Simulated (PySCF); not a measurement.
A series of related compounds: Cu(THT)Cl (SMILES [Cl][Cu]<-[S]1CCCC1); Cu(THT)(NH2) (SMILES [NH2][Cu]<-[S]1CCCC1); SMILES [Br][Cu]<-[S]1CCCC1, C₄H₈BrCuS; `[F][Cu]<-[S]1CCCC1`, C₄H₈CuFS; Cu(THT)H (SMILES [H][Cu]<-[S]1CCCC1).

PySCF 2.14.0 with density-fitted response routines calculation with geometry from PBE0-D3(BJ)/def2-SVP and shielding tensors at B3LYP/pcSseg-1 (pcSseg-2 on Cu) (GIAO); isolated molecule, no relativistic terms, one computed conformer, rapidly exchanging positions averaged.

Shifts are taken against calculated references (same method and geometry level): 33S against CS2.

(1) How does the 63Cu shielding change along the series?

(2) How does the 33S shift change along the series?

## Answers

(1) 
```tsv
compound	change	σ (ppm)	HOMO–LUMO gap (eV)
Cu(THT)Cl	base	1068	5.63
Cu(THT)(NH2)	anion: Cl to NH2	813	4.32
Cu(THT)Br	anion: Cl to Br	1141	5.37
Cu(THT)F	anion: Cl to F	763	5.59
Cu(THT)H	anion: Cl to H	1294	5.26
```

(2) 
```json
{"compound": "Cu(THT)Cl", "change": "base", "δ (ppm)": "-9", "HOMO–LUMO gap (eV)": "5.63"}
{"compound": "Cu(THT)(NH2)", "change": "anion: Cl to NH2", "δ (ppm)": "-3", "HOMO–LUMO gap (eV)": "4.32"}
{"compound": "Cu(THT)Br", "change": "anion: Cl to Br", "δ (ppm)": "-13", "HOMO–LUMO gap (eV)": "5.37"}
{"compound": "Cu(THT)F", "change": "anion: Cl to F", "δ (ppm)": "0", "HOMO–LUMO gap (eV)": "5.59"}
{"compound": "Cu(THT)H", "change": "anion: Cl to H", "δ (ppm)": "-9", "HOMO–LUMO gap (eV)": "5.26"}
```

Relativistic effects, spin–orbit coupling among them, are left out; they matter for Br and for the light atoms bonded to it.

Time and hardware: 5 timed runs behind this (B3LYP/pcSseg-1 Cu:pcSseg-2 NMR shielding; inputs of 15 to 17 atoms) took 35 s to 1.8 min of wall time each (median 49 s), on one thread of various Arm Neoverse and Intel Xeon processors. The hosts were shared with other jobs.
